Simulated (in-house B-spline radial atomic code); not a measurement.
Radial electron density of the actinium ion Ac²⁺, [Rn] 7s1. Level of theory: scalar-relativistic (X2C) PBE, spin-polarised, spherical fractional occupations, Fermi nucleus of rms radius 5.66974 fm; calculated with an all-electron radial atomic-structure program (B-spline basis).

One-electron X2C: radii and densities carry no picture-change correction, so inner-shell <1/r> comes out high (for 1s by about 2 % at Z = 33, 5 % at 54, 10 % at 75, 30 % at 118) and <r> low.

Columns: r (bohr), 4πr²n(r) (electrons per bohr), bar.

```
0.000225    5.223 #
0.000284    7.042 ##
0.000358    9.407 ##
0.000452    12.51 ###
0.000571    16.54 ####
0.000721    21.72 ######
0.000911    28.32 #######
 0.00115    36.57 #########
 0.00145    46.64 ############
 0.00183    58.75 ###############
 0.00232    73.03 ###################
 0.00292    88.26 #######################
 0.00369    104.2 ###########################
 0.00466    118.7 ###############################
 0.00588    129.8 #################################
 0.00743      135 ###################################
 0.00938    132.9 ##################################
  0.0118    124.8 ################################
   0.015    114.7 ##############################
  0.0189    111.6 #############################
  0.0238    122.2 ###############################
  0.0301      146 ######################################
   0.038    168.5 ###########################################
   0.048      171 ############################################
  0.0606    151.2 #######################################
  0.0765    135.4 ###################################
  0.0967    147.8 ######################################
   0.122    165.1 ##########################################
   0.154    144.2 #####################################
   0.195    104.6 ###########################
   0.246    102.8 ##########################
    0.31    116.7 ##############################
   0.392     92.8 ########################
   0.495     53.5 ##############
   0.625    37.47 ##########
   0.789    31.75 ########
   0.996    20.98 #####
    1.26    12.14 ###
    1.59    8.244 ##
       2    5.262 #
    2.53    2.453 #
     3.2   0.9684 
    4.04   0.4105 
     5.1   0.1438 
    6.43   0.0293 
    8.12  0.00258 
    10.3 7.575e-05 
      13 5.767e-07
```

On this grid the curve has 4 maxima, near 0.00743, 0.048, 0.122, 0.31 bohr.

The 7s up radial function P(r) = rR(r), positive near the nucleus:

```tsv
r (bohr)	P
0.000225	0.01379
0.000358	0.01848
0.000571	0.02444
0.000911	0.03183
0.00145	0.04049
0.00232	0.04977
0.00369	0.05726
0.00588	0.05843
0.00938	0.04546
0.015	0.009884
0.0238	-0.04355
0.038	-0.07797
0.0606	-0.02414
0.0967	0.09314
0.154	0.04675
0.246	-0.1443
0.392	0.02791
0.625	0.2012
0.996	-0.2143
1.59	-0.2168
2.53	0.4376
4.04	0.5712
6.43	0.1707
10.3	0.008703
```

Timing: a run of the calculation behind this took 0.49 s of wall time on one thread (processor not recorded).
